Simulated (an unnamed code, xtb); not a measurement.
One start, two levels: FH5O2Si2 (intended: SMILES O[SiH2][Si@H](O)F), positions of O1 and F5 exchanged.

```xyz
10

O      1.6066     1.6373    -0.0981
Si    -0.1492    -0.9883     0.5098
Si     0.1141     0.9762    -0.5213
O      0.0472     0.7474    -2.2210
F     -0.0808    -0.7588     2.2091
H     -0.8767    -0.2083     2.4193
H     -1.4513    -1.5641     0.1415
H      0.9256    -1.9020     0.0952
H     -0.9611     1.8897    -0.1074
H      0.8256     0.1709    -2.4272
```
Charge 0, spin multiplicity 1.

With GFN2-xTB in xtb the first stationary point (very flat minimum (lowest mode 5 cm⁻¹; its symmetry is not resolved)) lies 106.0 kcal/mol below the start; it ends as a complex of H4O2Si2 + FH (closest contact O1···H6 1.5 Å), SMILES F.O=[SiH][SiH2]O; point group C1.

Question: What does PBE0/def2-TZVP, restricted as run in the unnamed code give from the same start?

Answer: A different structure: the first stationary point (very flat minimum (lowest mode 18 cm⁻¹; its symmetry is not resolved)) lies 140.2 kcal/mol below the start; H6 moves from F5 to O1, giving an isomer of the intended structure (O1–Si3 and Si2–F5, both already present in the start, in place of the intended O1–Si2 and Si3–F5), SMILES O[SiH](O)[SiH2]F; point group C1.
Bonds (Å): O1–Si3 1.645, O1–H6 0.959, Si2–Si3 2.366, Si2–F5 1.619, Si2–H7 1.487, Si2–H8 1.488, Si3–O4 1.642, Si3–H9 1.478, O4–H10 0.958; angles (°): Si3–O1–H6 117.5, Si3–Si2–F5 105.0, Si3–Si2–H7 113.9, Si3–Si2–H8 114.4, F5–Si2–H7 107.4, F5–Si2–H8 107.0, H7–Si2–H8 108.5, O1–Si3–Si2 105.2, O1–Si3–O4 113.4, O1–Si3–H9 108.2, Si2–Si3–O4 112.4, Si2–Si3–H9 114.2, O4–Si3–H9 103.5, Si3–O4–H10 119.0. GFN2-xTB: Distances between the pieces and their soft modes are only loosely converged.
PBE0: Another start of this set ends 0.22 kcal/mol lower at this level (the intended structure, SMILES O[SiH2][Si@H](O)F; C1). Bonds are judged by distance (1.2 times the sum of covalent radii, 1.32 for bridging hydrogen, 1.5 where pieces are held stiffly; atoms across a flat four-ring of two O, N, S or halogen bridges, and doubly bridged s-block atoms, are not joined).
